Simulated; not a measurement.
Gas-phase electronic energies from the program, PBE0-D4/def2-TZVP geometries. CBS: MP2 limit from def2 TZ/QZ plus the TZ coupled-cluster correction, frozen cores. This one scheme is used for every species. DFT in def2-TZVPP. One conformer a species, not always the lowest.

Reaction (ligand exchange at the Al–S bond): `[SH][Al]1[SiH2]C[SiH2]1` + H–F → `[F][Al]1[SiH2]C[SiH2]1` + H₂S

`[SH][Al]1[SiH2]C[SiH2]1`:

```xyz
12

S     1.704    1.141    3.073
Al    0.641    0.365    1.332
Si    0.760   -1.461   -0.294
C    -0.285   -0.339   -1.431
Si   -1.163    0.872   -0.249
H     0.901    2.213    3.189
H     1.987   -2.000   -0.948
H    -0.063   -2.629    0.140
H     0.406    0.242   -2.054
H    -0.960   -0.882   -2.097
H    -1.468    2.197   -0.861
H    -2.460    0.280    0.199
```

H–F:

Cartesian coordinates in Å:
```
F 0.007 0.206 -0.411
H -0.007 -0.206 0.411
```

`[F][Al]1[SiH2]C[SiH2]1`:

Z-matrix (Å, degrees):
```
Si
Al 1 2.449
C 1 1.909 2 84.9
H 1 1.493 2 111.9 3 -109.2
H 1 1.490 2 126.9 3 115.7
F 2 1.650 1 141.2 3 -161.4
Si 2 2.449 1 77.6 3 15.4
H 3 1.096 1 107.8 2 95.2
H 3 1.093 1 113.1 2 -145.7
H 7 1.493 2 111.9 1 93.7
H 7 1.490 2 126.9 1 -131.1
```

H₂S:

Cartesian coordinates in Å:
```
S -0.580 0.187 0.112
H 0.251 0.312 -0.933
H 0.329 -0.499 0.821
```

```csv
level,ΔE (kcal/mol)
PBE-D4,-13.5
B2PLYP,-17.2
PBE,-14.5
r2SCAN,-15.5
MP2/def2-TZVPP,-14.3
CCSD(T)/def2-TZVPP,-15.1
SCS-MP2/def2-QZVPP,-16.0
MP2/CBS(def2),-14.1
```

Question: What does CCSD(T)/CBS give? (An estimate is asked.)

Answer: Computed: -14.9 kcal/mol. The listed levels differ from it by 1.4, -2.3, 0.4, -0.6, 0.6, -0.2, -1.1, 0.8 kcal/mol.

Largest T1 diagnostic among the species: 0.014.

The D4 term adds +1.6 kcal/mol with B3LYP and +0.9 kcal/mol with PBE0; it sums over pairs of atoms, weighted by their polarisabilities, and B3LYP, whose exchange is more repulsive, gets the larger term. In def2-TZVPP, CCSD(T) changes the Hartree–Fock value by +3.5 kcal/mol (the triples alone add +0.9 kcal/mol) and MP2 changes it by +4.3 kcal/mol.

B3LYP here is the variant with VWN-RPA as its local correlation; programs differ in this.

CCSD(T)/CBS has its own doubt, a few kJ/mol and more with outer-core shells, so smaller differences from it don't rank the levels.

Wall-clock times of runs on species here (2 to 12 atoms): PBE-D4/def2-TZVPP single point (4 runs), 0.2 to 3.2 s each on 2 to 4 threads; PBE0-D4/def2-TZVP vibrational analysis (2 runs), 1.2 to 2.9 s each on 2 threads; PBE0-D4/def2-TZVPP single point (4 runs), 0.15 to 4.1 s each on 2 to 4 threads; PBE0-D4/def2-TZVP relaxation (4 runs), 0.6 s to 1.7 min each on 2 to 4 threads; MP2/def2-QZVPP single point (2 runs), 26 to 28 s each on 4 threads; CCSD(T)/def2-TZVPP single point (4 runs), 0.25 s to 2.9 min each on 2 to 4 threads. They ran on Arm Neoverse V1 or Arm Neoverse V2 (where recorded). Some hosts were shared with other jobs. The program was a development build.
